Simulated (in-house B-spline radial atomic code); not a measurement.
Configurations of Bh7+, with energies counted from [Rn] 5f14. Method: Dirac-Hartree-Fock, average of configuration, Fermi nucleus of rms radius 5.97332 fm. Calculated with a radial B-spline atomic code at the basis-set limit. Energies include first-order Breit, QED and recoil terms.

Occupations are held fixed; configurations that lie above the ionisation limit could autoionise.

| configuration | E - E(ref) (eV) | highest orbital | its <r> (bohr) |
| --- | --- | --- | --- |
| [Rn] 5f13 7s1 | 51.585 | 7s1/2 | 2.125 |
| [Xe] 4f14 5d10 5f14 6s2 6p5 7s1 | 59.091 | 7s1/2 | 2.141 |
| [Xe] 4f14 5d10 5f14 6s2 6p5 8s1 | 92.544 | 8s1/2 | 3.638 |
| [Rn] 5f13 8g1 | 117.09 | 8g7/2 | 9.984 |
| [Xe] 4f14 5d10 5f14 6s2 6p5 9g1 | 127.03 | 9g7/2 | 13.12 |
| [Xe] 4f14 5d9 5f14 6s2 6p6 9p1 | 288.73 | 9p3/2 | 6.274 |
| [Xe] 4f14 5d9 5f14 6s2 6p6 8f1 | 292.25 | 8f7/2 | 6.45 |
| [Xe] 4f14 5d9 5f14 6s2 6p6 10g1 | 306.02 | 10g7/2 | 16.47 |
| [Xe] 4f13 5d10 5f14 6s2 6p6 9d1 | 886.03 | 9d5/2 | 7.259 |
| [Xe] 4f13 5d10 5f14 6s2 6p6 8g1 | 893.49 | 8g7/2 | 9.976 |

Question: Order these further configurations by energy, lowest first.
A. [Xe] 4f14 5d10 5f14 6s2 6p5 8f1
B. [Rn] 5f13 6d1
C. [Xe] 4f14 5d9 5f14 6s2 6p6 7g1
D. [Rn] 5f13 10d1
E. [Rn] 5f13 7p1

Answer: B (42.916 eV), E (67.036 eV), D (115.25 eV), A (115.48 eV), C (296.47 eV).

Question: How far above the reference does [Xe] 4f14 5d10 5f14 6s2 6p5 10f1 lie?

Answer: 125.3 eV; its least bound orbital is 10f7/2 with <r> = 11.91 bohr.

Question: How far above the reference does [Rn] 5f13 8s1 lie?

Answer: 85.44 eV; its least bound orbital is 8s1/2 with <r> = 3.621 bohr.

Question: How far above the reference does [Xe] 4f14 5d10 5f14 6s2 6p5 6g1 lie?

Answer: 113.07 eV; its least bound orbital is 6g7/2 with <r> = 5.061 bohr.

Question: One of these lies 250.7 eV from the reference. Which?
A. [Xe] 4f14 5d9 5f14 6s2 6p6 7s1
B. [Xe] 4f14 5d10 5f14 6s2 6p5 9f1
C. [Xe] 4f14 5d9 5f14 6s2 6p6 7p1

Answer: C.

Cost: 22 timed runs behind this took 1.7 to 3.5 s of wall time each (median 2.9 s), on one thread (processor not recorded).
